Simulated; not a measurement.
Two isomers of CH6AlBO: A = `BO[CH2][AlH2]`, B = `C[BH][AlH][OH]`.

Calculated with an electronic-structure code (gas phase, PBE0-D4/def2-TZVP geometries, no zero-point term in ΔE). CCSD(T)/CBS is the MP2 limit (def2-TZVPP, def2-QZVPP) plus CCSD(T) − MP2 in def2-TZVPP, frozen cores. DFT in def2-TZVPP. B3LYP here is the variant with VWN-RPA as its local correlation; programs differ in this. Each species was taken in one conformer, which may not be the lowest.

Which isomer does CCSD(T)/CBS put lower? Give the gap. (An estimate is asked.)

Computed: B, by 86.6 kJ/mol.

Give E(B) − E(A) in kJ/mol with PBE-D4, CCSD/def2-TZVPP, PBE0-D4, CCSD(T)/def2-TZVPP, B3LYP-D4, CCSD(T)/def2-SVP, B3LYP. (Best estimate.)

Computed: PBE-D4 -80.1, CCSD/def2-TZVPP -84.3, PBE0-D4 -84.3, CCSD(T)/def2-TZVPP -82.4, B3LYP-D4 -75.1, CCSD(T)/def2-SVP -57.8, B3LYP -77.0. None reverses the order clearly.

Does the order hold for the free energy at 298.15 K (harmonic terms from PBE0-D4)? (Best estimate.)

The calculation gave: Yes: G(B) − G(A) = -81.9 kJ/mol, for one conformer each. Modes under 60 cm⁻¹, often nearly free rotors, make the harmonic entropy too high.

Largest T1 diagnostic: 0.014.

From PBE to PBE0 (25 % exact exchange), in def2-TZVPP and without D4, E(B) − E(A) moves by −4.0 kJ/mol. In def2-TZVPP, CCSD(T) changes the Hartree–Fock value by −5.5 kJ/mol (the triples alone add +1.8 kJ/mol) and MP2 changes it by −9.2 kJ/mol.

Wall times of runs on species here (10 atoms): CCSD(T)/def2-SVP single point (2 runs), 2.6 to 3.5 s each; PBE-D4/def2-TZVPP single point (2 runs), 2.3 to 4.4 s each; PBE0-D4/def2-TZVP relaxation (2 runs), 32 to 45 s each; PBE0-D4/def2-TZVP vibrational analysis (2 runs), 1.8 to 2.4 min each. They ran on 2 threads of Arm Neoverse V2 or Intel Xeon Platinum 8259CL. The hosts were shared with other jobs. The program was a development build.
